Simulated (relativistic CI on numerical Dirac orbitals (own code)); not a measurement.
Radial Dirac CI calculation of Og3+.

Command:

```sh
python run_levels.py task.json out
```

Input:

```
atom Og  Z=118  charge=3  electrons=115
nucleus A=295  rms_radius_fm=6.1352
hamiltonian dirac-coulomb  breit=on  qed=off  c_scale=1
orbitals kli  potential=per-configuration
slater_scale 1.2
correlation none
mixing on
grid step=0.0125 r_max=68.88
scf mixing=0.4 start=green max_iterations=150 tolerance=2e-08 node_fill=0.05
configurations
  [Rn] 5f14 6d10 7s2 7p3
  [Rn] 5f14 6d10 7s2 7p2 7d
  [Rn] 5f14 6d10 7s 7p4
  [Rn] 5f14 6d10 7s2 7p2 8s
  [Rn] 5f14 6d10 7s2 7p 7d2
end
```

Output:

```
SCF 1: [Rn] 5f14 6d10 7s2 7p3
 iter      energy (Ha)   residual   last orbital (Ha)
    1    -54713.082734   3.98e+00     -2.02923
    2    -54791.914998   1.87e+00     -1.38905
    3    -54802.808248   6.11e-01     -1.22248
    4    -54804.130099   1.22e-01     -1.24294
    5    -54804.151761   3.60e-02     -1.22793
    6    -54804.155033   1.13e-02     -1.21928
    7    -54804.159426   5.30e-03     -1.22313
    8    -54804.158294   1.91e-04     -1.22200
    9    -54804.158301   1.35e-05     -1.22189
   10    -54804.158299   5.91e-06     -1.22190
   11    -54804.158300   3.44e-07     -1.22190
   12    -54804.158300   2.06e-08     -1.22190
   13    -54804.158300   1.03e-09     -1.22190
SCF 2: [Rn] 5f14 6d10 7s2 7p2 7d
 iter      energy (Ha)   residual   last orbital (Ha)
    1    -54713.041411   3.97e+00     -1.14022
    2    -54791.281349   1.87e+00     -0.80696
    3    -54802.171596   6.13e-01     -0.72881
    4    -54803.489968   1.17e-01     -0.73604
    5    -54803.508741   3.70e-02     -0.72959
    6    -54803.512487   1.12e-02     -0.72519
    7    -54803.516565   4.79e-03     -0.72682
    8    -54803.515610   2.31e-04     -0.72636
    9    -54803.515584   8.03e-05     -0.72629
   10    -54803.515599   7.07e-06     -0.72630
   11    -54803.515600   5.88e-07     -0.72630
   12    -54803.515600   1.37e-08     -0.72630
SCF 3: [Rn] 5f14 6d10 7s 7p4
 iter      energy (Ha)   residual   last orbital (Ha)
    1    -54712.729784   3.97e+00     -2.02923
    2    -54791.072387   1.87e+00     -1.39260
    3    -54801.962765   6.13e-01     -1.23036
    4    -54803.281042   1.18e-01     -1.25482
    5    -54803.301572   3.61e-02     -1.23994
    6    -54803.305624   1.13e-02     -1.23097
    7    -54803.309676   4.79e-03     -1.23490
    8    -54803.308683   9.68e-05     -1.23379
    9    -54803.308729   1.75e-05     -1.23371
   10    -54803.308729   5.41e-06     -1.23372
   11    -54803.308729   4.07e-07     -1.23372
   12    -54803.308729   2.00e-08     -1.23372
   13    -54803.308729   1.24e-09     -1.23372
SCF 4: [Rn] 5f14 6d10 7s2 7p2 8s
 iter      energy (Ha)   residual   last orbital (Ha)
    1    -54713.454332   3.97e+00     -1.14992
    2    -54791.356425   1.87e+00     -0.90161
    3    -54802.275509   6.09e-01     -0.83096
    4    -54803.584450   1.17e-01     -0.83705
    5    -54803.603039   3.67e-02     -0.83122
    6    -54803.606210   1.14e-02     -0.82718
    7    -54803.610668   5.82e-03     -0.82874
    8    -54803.609489   3.29e-04     -0.82824
    9    -54803.609447   4.24e-05     -0.82817
   10    -54803.609453   5.82e-06     -0.82818
   11    -54803.609454   5.98e-07     -0.82818
   12    -54803.609454   9.08e-09     -0.82818
SCF 5: [Rn] 5f14 6d10 7s2 7p 7d2
 iter      energy (Ha)   residual   last orbital (Ha)
    1    -54712.950923   3.97e+00     -1.14022
    2    -54790.595203   1.87e+00     -0.81633
    3    -54801.487914   6.15e-01     -0.74714
    4    -54802.806249   1.10e-01     -0.76288
    5    -54802.822561   3.71e-02     -0.75656
    6    -54802.826775   1.14e-02     -0.75225
    7    -54802.830531   3.75e-03     -0.75403
    8    -54802.829777   7.26e-05     -0.75360
    9    -54802.829820   4.12e-05     -0.75357
   10    -54802.829827   3.71e-06     -0.75358
   11    -54802.829827   5.08e-07     -0.75358
   12    -54802.829827   4.12e-09     -0.75358
orbital energies (Ha): 6s -9.1830  6p1/2 -7.4495  6p3/2 -4.7346  6d3/2 -2.6215  6d5/2 -2.3651  7s -2.1374  7p1/2 -1.6527  7p3/2 -1.2219
configuration averages (Ha): Dirac-Coulomb, Breit, QED
  7s2 7p3                     -54804.158300   98.987228    0.000000
  7s2 7p2 7d                  -54803.515600   98.984945    0.000000
  7s 7p4                      -54803.308729   98.986527    0.000000
  7s2 7p2 8s                  -54803.609454   98.985693    0.000000
  7s2 7p 7d2                  -54802.829827   98.982478    0.000000
levels: no., configuration, term, J, E (cm-1), weight
   1 7s2 7p3                2P*  3/2              0.0  0.45
   2 7s2 7p2 8s             4P   1/2          83628.1  0.50
   3 7s2 7p3                4S*  3/2          90312.4  0.53
   4 7s2 7p2 7d             2D   3/2          98359.5  0.38
   5 7s2 7p3                2D*  5/2          99289.4  1.00
   6 7s2 7p2 7d             2D   5/2         107647.9  0.30
   7 7s2 7p3                2P*  1/2         110466.2  0.99
   8 7s2 7p2 8s             4P   3/2         175804.8  0.86
   9 7s2 7p2 8s             2P   1/2         179705.4  0.59
  10 7s2 7p2 8s             2D   5/2         183011.9  0.53
  11 7s2 7p2 8s             2D   3/2         184530.2  0.42
  12 7s 7p4                 4P   5/2         187608.3  0.32
  13 7s2 7p2 7d             2P   3/2         190537.2  0.37
  14 7s2 7p2 7d             2F   5/2         192321.6  0.57
lowest total energy -54705.635734 Ha
end: converged
```

Against the reference input this run has: Slater scale 1.2, QED terms off, end of the grid at 68.88 bohr. The reference run ends at -54637.287122 Ha with Breit and QED terms.

With so few configurations and no correlation, terms lie too far apart (by 10 to 50 % or more near neutrality), their order can be wrong, and levels of other configurations are missing.
